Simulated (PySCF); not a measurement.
Field gradients from PBE0/pcSseg-1 densities (PySCF, non-relativistic) at GFN2-xTB geometries, isolated species, one conformer each; χzz is the principal value of largest magnitude, with Q(35Cl) = −0.0817 b, Q(14N) = 0.02044 b, Q(17O) = −0.0256 b. Where η is near 1, a small change in the tensor can flip the sign of χzz. GFN2-xTB bond lengths can be off by several hundredths of an ångström, more for odd bonds, and the gradients follow them. The small basis limits the accuracy of the gradients.

Question: These 35Cl couplings (χzz in MHz, η) are listed in rising order: (-77.72, 0.07); (-74.40, 0.02); (-63.91, 0.32); (-42.92, 0.14); (-39.32, 0.02); (-35.71, 0.14). Assign them to: the silicon-bound chlorine of `CO[C@@H]1C[C@@H]1[SiH2]Cl`; the alkyl chlorine of `C=C[C@@H](Cl)[SiH2]OC`; the silicon-bound chlorine of `CO[Si@@H](Cl)C1CC1`; the silicon-bound chlorine of `CC(=S)S[SiH2]Cl`; Cl8 (vinyl chlorine) in `[CH3:1][C@@H:2]1[CH2:3][CH2:4][CH2:5][C:6](=[C:7]([Cl:8])[Cl:9])[CH2:10]1`; the chlorine bonded to C of `O=C(Cl)CC(=O)Cl`.

Answer: -77.72 MHz, η 0.07: Cl8 (vinyl chlorine) in `[CH3:1][C@@H:2]1[CH2:3][CH2:4][CH2:5][C:6](=[C:7]([Cl:8])[Cl:9])[CH2:10]1`; -74.40 MHz, η 0.02: the alkyl chlorine of `C=C[C@@H](Cl)[SiH2]OC`; -63.91 MHz, η 0.32: the chlorine bonded to C of `O=C(Cl)CC(=O)Cl`; -42.92 MHz, η 0.14: the silicon-bound chlorine of `CC(=S)S[SiH2]Cl`; -39.32 MHz, η 0.02: the silicon-bound chlorine of `CO[C@@H]1C[C@@H]1[SiH2]Cl`; -35.71 MHz, η 0.14: the silicon-bound chlorine of `CO[Si@@H](Cl)C1CC1`.

Question: These 14N couplings (χzz in MHz, η) are listed in rising order: (-5.627, 0.43); (-5.127, 0.39); (-4.649, 0.24); (-3.862, 0.83); (-0.113, 0.99). Assign them to: the ammonium nitrogen of `CCC[C@@H]1C[NH2+][C@H](C)C1`; the silicon-bound nitrogen of `CN[SiH2]O[SiH2]O[SiH3]`; the imine nitrogen of `[H]/N=C(\C)CCC(F)(F)F`; the imine nitrogen of `FC(F)(F)C1=NCCCC1`; the pyridine-type nitrogen of `COc1ccsn1`.

Answer: -5.627 MHz, η 0.43: the imine nitrogen of `FC(F)(F)C1=NCCCC1`; -5.127 MHz, η 0.39: the silicon-bound nitrogen of `CN[SiH2]O[SiH2]O[SiH3]`; -4.649 MHz, η 0.24: the imine nitrogen of `[H]/N=C(\C)CCC(F)(F)F`; -3.862 MHz, η 0.83: the pyridine-type nitrogen of `COc1ccsn1`; -0.113 MHz, η 0.99: the ammonium nitrogen of `CCC[C@@H]1C[NH2+][C@H](C)C1`.

Question: These 17O couplings (χzz in MHz, η) are listed in rising order: (-11.24, 0.67); (-10.19, 0.35); (-6.404, 0.23); (11.88, 0.98). Assign them to: O6 (siloxane oxygen) in `[CH3:1][NH:2][SiH2:3][O:4][SiH2:5][O:6][SiH3:7]`; the silyl ether oxygen of `CO[Si@@H](Cl)C1CC1`; the ether oxygen of `CO[C@@H]1C[C@@H]1[SiH2]Cl`; the aryl ether oxygen of `COc1ccsn1`.

Answer: -11.24 MHz, η 0.67: the aryl ether oxygen of `COc1ccsn1`; -10.19 MHz, η 0.35: the silyl ether oxygen of `CO[Si@@H](Cl)C1CC1`; -6.404 MHz, η 0.23: O6 (siloxane oxygen) in `[CH3:1][NH:2][SiH2:3][O:4][SiH2:5][O:6][SiH3:7]`; 11.88 MHz, η 0.98: the ether oxygen of `CO[C@@H]1C[C@@H]1[SiH2]Cl`.

All sites together:

```tsv
nucleus	site	Vzz (au)	η	χzz (MHz)
35Cl	the silicon-bound chlorine of CO[C@@H]1C[C@@H]1[SiH2]Cl	2.048	0.02	-39.32
35Cl	the alkyl chlorine of C=C[C@@H](Cl)[SiH2]OC	3.876	0.02	-74.40
35Cl	the silicon-bound chlorine of CO[Si@@H](Cl)C1CC1	1.860	0.14	-35.71
35Cl	the silicon-bound chlorine of CC(=S)S[SiH2]Cl	2.236	0.14	-42.92
35Cl	Cl8 (vinyl chlorine) in [CH3:1][C@@H:2]1[CH2:3][CH2:4][CH2:5][C:6](=[C:7]([Cl:8])[Cl:9])[CH2:10]1	4.049	0.07	-77.72
35Cl	the chlorine bonded to C of O=C(Cl)CC(=O)Cl	3.329	0.32	-63.91
14N	the ammonium nitrogen of CCC[C@@H]1C[NH2+][C@H](C)C1	-0.023	0.99	-0.113
14N	the silicon-bound nitrogen of CN[SiH2]O[SiH2]O[SiH3]	-1.068	0.39	-5.127
14N	the imine nitrogen of [H]/N=C(\C)CCC(F)(F)F	-0.968	0.24	-4.649
14N	the imine nitrogen of FC(F)(F)C1=NCCCC1	-1.172	0.43	-5.627
14N	the pyridine-type nitrogen of COc1ccsn1	-0.804	0.83	-3.862
17O	O6 (siloxane oxygen) in [CH3:1][NH:2][SiH2:3][O:4][SiH2:5][O:6][SiH3:7]	1.065	0.23	-6.404
17O	the silyl ether oxygen of CO[Si@@H](Cl)C1CC1	1.695	0.35	-10.19
17O	the ether oxygen of CO[C@@H]1C[C@@H]1[SiH2]Cl	-1.976	0.98	11.88
17O	the aryl ether oxygen of COc1ccsn1	1.868	0.67	-11.24
```

Run times: 11 timed runs behind this (PBE0/pcSseg-1 NMR shielding; inputs of 9 to 27 atoms) needed 25 to 60 s of wall time each (median 38 s), on one thread of various Arm Neoverse and Intel Xeon processors (where recorded). Some hosts were shared, so the times are rough.
